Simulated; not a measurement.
Someone proposes this structure and relaxes it. SnCl4 (intended: SMILES [Cl][Sn]([Cl])([Cl])[Cl]), all coordinates scaled by 1.25.

```xyz
5

Cl    -2.2130    -1.1185    -1.4953
Sn     0.0000     0.0002    -0.0003
Cl    -0.4486     2.8303     0.4164
Cl     2.4576    -0.3800    -1.4836
Cl     0.2040    -1.3320     2.5628
```
Charge 0, spin multiplicity 1.

Level of theory: PBE0/def2-TZVP with def2 ECPs, restricted.

After 6 energy evaluations the energy has fallen by 123.6 kcal/mol and the intended bonds are there. Against the start: Newly counted as bonds: Cl1–Sn2 (2.90 → 2.29 Å), Sn2–Cl3 (2.90 → 2.29 Å), Sn2–Cl4 (2.90 → 2.29 Å), Sn2–Cl5 (2.90 → 2.29 Å). The end point (Td): minimum.

Final geometry:
```xyz
5

Cl    -1.7495    -0.8841    -1.1822
Sn     0.0000     0.0000     0.0000
Cl    -0.3546     2.2374     0.3290
Cl     1.9427    -0.3003    -1.1728
Cl     0.1613    -1.0530     2.0261
```

Bonds are judged by distance (1.2 times the sum of covalent radii, 1.32 for bridging hydrogen, 1.5 where pieces are held stiffly; atoms across a flat four-ring of two O, N, S or halogen bridges, and doubly bridged s-block atoms, are not joined).
